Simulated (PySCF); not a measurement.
Someone meant to run HF/3-21G (PySCF) on C5H9O2 (SMILES CC(=[OH+])C=C(C)O), charge +1, singlet, at a GFN2-xTB geometry.

Here is a job for PySCF.
```python
from pyscf import gto, scf

mol = gto.M(
    atom='''
C    -2.48553592    0.48909195    0.71341583
C    -1.22323691    0.15553164    0.01904527
O    -1.25536073   -0.16408523   -1.24201655
C    -0.00559831    0.17735760    0.69281024
C     1.22217629   -0.12344282    0.11028633
C     2.47256752   -0.07506497    0.89831110
O     1.27456341   -0.44971797   -1.14834985
H    -2.32769863    0.74201702    1.75626026
H    -3.17634971   -0.35487903    0.65755391
H    -2.97374805    1.33074930    0.21759676
H    -2.14528276   -0.15517639   -1.63306037
H    -0.01394516    0.44488625    1.73503409
H     3.14866694    0.67142209    0.47551487
H     2.29381265    0.16938546    1.93981243
H     2.17006599   -0.64308475   -1.47340301
''',
    basis='3-21g',
    charge=1,
    verbose=4,
)

mf = scf.RHF(mol)
mf.kernel()
mf.analyze()
```

It wrote (shortened):

```
Traceback (most recent call last):
  File "input.py", line 3, in <module>
  File "site-packages/pyscf/gto/mole.py", line 119, in M
  File "site-packages/pyscf/gto/mole.py", line 2604, in build
  File "site-packages/pyscf/gto/mole.py", line 2392, in nelec
RuntimeError: Electron number 53 and spin 0 are not consistent
Note mol.spin = 2S = Nalpha - Nbeta, not 2S+1
```

Why isn't this the intended calculation, and what should change?

The line of atom 15 (H) was lost. The program stops before any SCF cycle: `RuntimeError: Electron number 53 and spin 0 are not consistent`. Mend: put the missing hydrogen line back.
```diff
+H     2.98862140   -1.03573483    0.84440969
```
The mended run converges to -342.15338 Eh.
